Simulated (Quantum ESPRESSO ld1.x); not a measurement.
Results of a calculation; reference values are marked as such.
One sound ld1.x (Quantum ESPRESSO 7.5) input for neutral thorium gives E = -26434.269 hartree in 29 iterations:

```
 &input
    zed=90.0,
    iswitch=1,
    rel=1,
    dft='PZ',
    config='[Rn] 6d2 7s2',
    prefix='ld1',
    max_out_wfc=37,
    file_charge='ld1.rho',
 /
```

Changed or added lines, one case at a time, and what came of them:

- zed=-3.0: refused. The program stops in ld1_readin with "wrong nuclear charge zed:  -3.00": zed must lie above 0 and at most 103.
- dft='R2SCAN': refused. The program stops in set_dft_from_name with "libxc needed for this functional": this build has no Libxc.
- dx=0.003: refused. The program stops in do_mesh with "ndmx is too small": the mesh holds 3500 points at most, so dx, xmin and rmax must fit that.
- xmin=0.0: ignored. A value of zero is read as not set, so the default xmin is used, as the mesh line shows.
- dft='XYZ': refused. The program stops in set_dft_from_name with "XYZ: unrecognized dft": the name is not a functional that the program knows.
- config='[Yb] 6d2 7s2': refused. The program stops in el_config with "wrong core: Yb": the cores known are He, Ne, Ar, Kr, Xe, Hg and Rn.
- dx=0.15: inaccurate. The radial step is too large to integrate the orbitals; the run ends without a warning, but the energy is off by -0.563 hartree against the default mesh.
